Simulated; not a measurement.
AlC3N3O3⁺, that is Al(NCO)3 with one electron fewer, relaxed as a doublet with UKS PBE0-D4/def2-SVP, starting from the PBE0-D4/def2-SVP geometry of the neutral singlet. Force threshold 0.02 eV/Å.

Start:

```xyz
10

Al   -0.001   -0.002    0.001
N    -0.768    1.542   -0.329
C    -1.292    2.599   -0.557
O    -1.801    3.624   -0.777
N     1.639   -0.051    0.624
C     2.763   -0.079    1.049
O     3.853   -0.105    1.461
N    -0.875   -1.496   -0.291
C    -1.470   -2.520   -0.493
O    -2.047   -3.513   -0.688
```

(1) Estimate the energy that the relaxation releases and the steps that it takes.

(2) Does the start keep its bonding and symmetry?

(3) Predict the relaxed structure.

## Answers

(1) 1.0 kcal/mol, in 3 steps; 11 s on 4 threads of AMD EPYC 7R43 on a shared host. No frequencies were taken in this run, so the end may be a saddle point.

(2) By distances, no bond broke or formed. The bond that changes most is N2–C3, from 1.20 to 1.22 Å (atoms count from 1). Point group D3h at the start, D3h at the end, both within 0.05 Å.

(3) 
Cartesian coordinates in Å:
```
Al -0.0018 -0.0015 0.0028
N -0.7684 1.5430 -0.3288
C -1.2988 2.6119 -0.5595
O -1.8022 3.6264 -0.7785
N 1.6398 -0.0507 0.6242
C 2.7764 -0.0792 1.0535
O 3.8552 -0.1065 1.4611
N -0.8749 -1.4963 -0.2909
C -1.4769 -2.5321 -0.4951
O -2.0484 -3.5152 -0.6888
```
Bond lengths: 3 × Al–N 1.76 Å; 3 × C–N 1.22 Å; 3 × C–O 1.15 Å.
